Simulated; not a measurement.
Results of a calculation; reference values are marked as such.
All-electron atom: the bismuth ion Bi+ in [Xe] 4f14 5d10 6p2 7p2 (not the ground configuration). Level of theory: Dirac Kohn-Sham, OLYP, spin-unpolarised, spherical densities, finite nucleus; open shells fill j = l - 1/2 first; Fermi nuclear charge, rms radius 5.5211 fm (a radial shooting solver on a logarithmic mesh with Libxc functionals).

Normalised radial functions P(r) = r R(r) (large component), r in bohr:

r	5p1/2	7p1/2	7p3/2
0.001168	0.0152	0.0022	0.0004
0.001622	0.0213	0.0031	0.0007
0.002251	0.0303	0.0044	0.0013
0.003125	0.0437	0.0064	0.0023
0.004338	0.0636	0.0093	0.0041
0.006022	0.0929	0.0135	0.0071
0.00836	0.1350	0.0196	0.0120
0.01161	0.1915	0.0279	0.0194
0.01611	0.2591	0.0377	0.0296
0.02236	0.3218	0.0468	0.0413
0.03105	0.3422	0.0497	0.0501
0.0431	0.2616	0.0379	0.0471
0.05983	0.0333	0.0045	0.0221
0.08305	-0.2919	-0.0428	-0.0250
0.1153	-0.4831	-0.0699	-0.0670
0.16	-0.2407	-0.0332	-0.0533
0.2222	0.3774	0.0571	0.0310
0.3084	0.6984	0.0981	0.1009
0.4282	0.1317	0.0043	0.0424
0.5944	-0.8600	-0.1329	-0.1053
0.8251	-1.2633	-0.1211	-0.1507
1.145	-0.8705	0.0728	0.0059
1.59	-0.3269	0.2507	0.2205
2.207	-0.0637	0.1955	0.2513
3.064	-0.0055	-0.1056	0.0025
4.253	-0.0002	-0.4336	-0.3592
5.905	0.0000	-0.4949	-0.4998
8.197	0.0000	-0.2497	-0.2907
11.38	0.0000	-0.0669	-0.0909
15.8	0.0000	-0.0068	-0.0110

5p1/2: eigenvalue -133.77 eV, 3 radial nodes at r = 0.0620, 0.184, 0.447 bohr, <r> = 0.884 bohr, 90 % of the charge inside 1.27 bohr. 7p1/2: eigenvalue -5.879 eV, 5 radial nodes at r = 0.0619, 0.182, 0.432, 1.03, 2.78 bohr, <r> = 5.62 bohr, 90 % of the charge inside 7.88 bohr. 7p3/2 (empty): eigenvalue -5.318 eV, 5 radial nodes at r = 0.0707, 0.200, 0.472, 1.14, 3.07 bohr, <r> = 5.97 bohr, 90 % of the charge inside 8.45 bohr.

The run behind this took 0.19 s (wall time) on one thread of Arm Neoverse V2. The host was shared with other jobs.
